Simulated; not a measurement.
Polarisabilities and homonuclear dispersion coefficients (atomic units). Calculated with a radial shooting solver on a logarithmic mesh with Libxc functionals: scalar-relativistic Kohn-Sham, LB94 model potential, spin-unpolarised, spherical densities, finite nucleus; Fermi nuclear charge, rms radius of each element as measured or else 0.836 A^(1/3) + 0.57 fm. Response by self-consistent Sternheimer equations with the Hartree and adiabatic LDA kernel, the relativistic mass of each level held fixed and spin-orbit coupling left out. For heavy and open-shell atoms this level of theory can miss by tens of per cent. "Uncoupled" leaves out the induced potential. Quadrupole and octupole values are given only where no p, d or f shell is open.

| species | configuration | alpha1 (bohr^3) | alpha1, uncoupled | alpha2 (bohr^5) | alpha3 (bohr^7) | C6 | C8 | recommended alpha1 |
|---|---|---|---|---|---|---|---|---|
| Zr2+ | [Kr] 4d2 | 10.71 | 14.96 | - | - | 53.09 | - | - |
| Rf+ | [Rn] 5f14 6d1 7s2 | 36.46 | 64.66 | - | - | 363.1 | - | - |
| Dy2+ | [Xe] 4f10 | 7.878 | 17.69 | - | - | 42.85 | - | - |
| Lr3+ | [Rn] 5f14 | 5.795 | 12.70 | 10.86 | 79.62 | 39.63 | 419.8 | - |
| Cl+ | [Ne] 3s2 3p4 | 8.845 | 14.03 | - | - | 42.04 | - | - |
| Rf2+ | [Rn] 5f14 7s2 | 23.86 | 41.10 | 393.7 | 1511 | 198.4 | 7448 | - |
| Mo | [Kr] 4d5 5s1 | 58.58 | 103.6 | - | - | 563.0 | - | 87 +/- 6 |

Recommended values: Schwerdtfeger and Nagle, table of static dipole polarisabilities (2023 update), measured or computed.

Beside tabulated values, note that spin-unpolarised runs miss the spin-polarisation part of the exchange energy of open shells.

Timing: 7 timed runs behind this took 0.33 to 5.5 s of wall time each (median 1.6 s), on one thread (processor not recorded).
